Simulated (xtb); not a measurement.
xtb input:

```bash
xtb mol.xyz --gfn 2 --sp --chrg -1 --uhf 1
```
mol.xyz:
```
3

Sn     0.00000000     0.00000000     0.00000000
O     -0.00000000    -0.00000000    -1.81395677
O      0.00000000     0.00000000     1.81395677
```

Task: Predict the final energy.

Result: -10.35572 Eh (GFN2-xTB).
